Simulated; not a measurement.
Reactions of `[CH3][GeH]([F])[N]=C=O`.

Isolated molecules relaxed with PBE0-D4/def2-TZVP; ΔE leaves out vibrations. CCSD(T)/CBS adds triple-zeta CCSD(T) − MP2 to the extrapolated MP2 energy (def2 sets, frozen cores). This one scheme is used for every species. Functionals use def2-TZVPP. B3LYP here is the variant with VWN-RPA as its local correlation; programs differ in this. def2 core potentials past Kr. For Ge, Se, Sn, Zr outer-core shells are correlated without core-valence functions, which leaves a few kJ/mol of doubt a bond. Scalar relativity is left out up to krypton. One conformer a species, not always the lowest.

```
                                                                                                               reaction  B3LYP-D4 (eV)  MP2/CBS(def2) (eV)  HF/CBS(def2) (eV)  CCSD/CBS(def2) (eV)
                                        `[CH3][GeH]([F])[N]=C=O` + `B[SiH2]F` → `[BH2][GeH]([CH3])[F]` + `O=C=N[SiH2]F`          -0.57               -0.60              -0.54                -0.58
                                            `[CH3][GeH]([F])[N]=C=O` + `B[SiH2]F` → `[CH3][GeH]([F])[SiH2]F` + `BN=C=O`          -0.91               -0.79              -0.63                -0.75
`[CH3][GeH]([F])[N]=C=O` + `CC(C)(C)[NH][Zr]([F])([F])[F]` → `[CH3][GeH]([F])[NH]C(C)(C)C` + `O=C=[N][Zr]([F])([F])[F]`          -0.24               -0.21              -0.28                -0.23
                                                     `[CH3][GeH]([F])[N]=C=O` + `BN` → `B[NH][GeH]([CH3])[F]` + `N=C=O`           0.44                0.43               0.56                 0.42
                                                        `[CH3][GeH]([F])[N]=C=O` + H–F → `[CH3][GeH]([F])[F]` + `N=C=O`          -0.24               -0.09              -0.24                -0.14
                                  `[CH3][GeH]([F])[N]=C=O` + `[F][SnH2][F]` → `[CH3][GeH2][F]` + `O=C=[N][SnH]([F])[F]`           0.20                0.14               0.18                 0.15
                                `[CH3][GeH]([F])[N]=C=O` + `CO[Si](N)(F)Cl` → `O=C=[N][GeH]([F])[Cl]` + `CO[Si](C)(N)F`           0.27                0.36               0.29                 0.34
                    `[CH3][GeH]([F])[N]=C=O` + `[Cl][Al]([Cl])[SeH]` → `[CH3][GeH]([F])[SeH]` + `O=C=[N][Al]([Cl])[Cl]`          -0.33               -0.24              -0.28                -0.25
                            `[CH3][GeH]([F])[N]=C=O` + `F[CH2][SnH2][F]` → `[CH3][GeH]([F])[CH2]F` + `O=C=[N][SnH2][F]`           0.02                0.00               0.01                 0.00
```

**Question.** Give the CCSD(T)/CBS values in the same order. (An estimate is asked.)

**Answer.** The program gave: -0.56, -0.77, -0.22, 0.41, -0.14, 0.14, 0.34, -0.24, 0.00 eV.

Largest T1 diagnostic: 0.018, for `O=C=[N][Zr]([F])([F])[F]`.

Wall-clock times of runs on species here (2 to 22 atoms): PBE0-D4/def2-TZVPP single point (26 runs), 0.15 to 12 s each on 2 to 6 threads, plus one NVIDIA H100 GPU for 3 of the runs; B3LYP-D4/def2-TZVPP single point (26 runs), 0.25 to 12 s each on 2 to 6 threads, plus one NVIDIA H100 GPU for 3 of the runs; PBE0-D4/def2-TZVP relaxation (26 runs), 0.76 s to 2.7 min each on 2 to 6 threads, plus one NVIDIA H100 GPU for 5 of the runs; CCSD(T)/def2-TZVPP single point (26 runs), 0.25 s to 12 min each on 2 to 6 threads, plus one NVIDIA H100 GPU for 5 of the runs; PBE0-D4/def2-TZVP vibrational analysis (20 runs), 1.2 s to 4.8 min each on 2 to 4 threads, plus one NVIDIA H100 GPU for one of the runs. They ran on various AMD EPYC, Arm Neoverse and Intel Xeon processors (where recorded). Some hosts and some GPUs were shared, so the times are rough. The program was a development build.
